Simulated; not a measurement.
Results of a calculation; reference values are marked as such.
Mc, 115 electrons, occupied as [Rn] 5f14 6d10 7s2 7p3 (a chosen configuration; the ground configuration is not known).

Code: a radial shooting solver on a logarithmic mesh with Libxc functionals. Model: scalar-relativistic Kohn-Sham, r2SCAN, spin-unpolarised, spherical densities, finite nucleus; meta-GGA in the generalised Kohn-Sham scheme; Fermi nuclear charge, rms radius 6.1 fm (estimated from 0.836 A^(1/3) + 0.57 fm).

Energy parts (Ry):
total: -100866.3909
kinetic: 136897.7473
electron-nucleus: -271836.6677
Hartree: 35507.6803
exchange-correlation: -1435.1507

Orbitals (lengths in bohr, moments of r in powers of bohr; <r^-3> diverges for s and p1/2):
orbital,occ.,eigenvalue (Ry),<r^4>,<r>,<r^-3>
1s,2,-15218.38,5.219e-08,0.009298,-
2s,2,-3144.653,6.219e-06,0.03909,-
2p,6,-2313.752,8.056e-06,0.04012,132500
3s,2,-850.3809,0.0002231,0.1025,-
3p,6,-629.1961,0.0003486,0.1131,35360
3d,10,-502.2407,0.0002852,0.1048,2962
4s,2,-247.3659,0.004143,0.2185,-
4p,6,-175.7989,0.006991,0.2475,10410
4d,10,-127.3674,0.008557,0.2561,826.1
4f,14,-83.50244,0.007660,0.2425,193.3
5s,2,-66.30980,0.05938,0.4306,-
5p,6,-42.50543,0.1108,0.5009,2999
5d,10,-24.63637,0.1860,0.5623,213.8
6s,2,-13.14165,0.9669,0.8647,-
5f,14,-8.35604,0.4027,0.6557,38.19
6p,6,-6.45726,2.440,1.080,643.4
6d,10,-1.65031,9.940,1.469,29.80
7s,2,-1.40271,34.88,2.063,-
7p,3,-0.31629,253.5,3.260,54.16

The highest occupied level is 7p at -4.303 eV. The density falls to 0.001 e/bohr^3 at r = 4.92 bohr. Summed over all electrons, <r^2> = 95.65 bohr^2, which gives a Langevin (diamagnetic) susceptibility term of -75.8 x 10^-6 cm^3/mol.

Cost: the calculation behind this took 0.24 s (wall time) on one thread (processor not recorded).
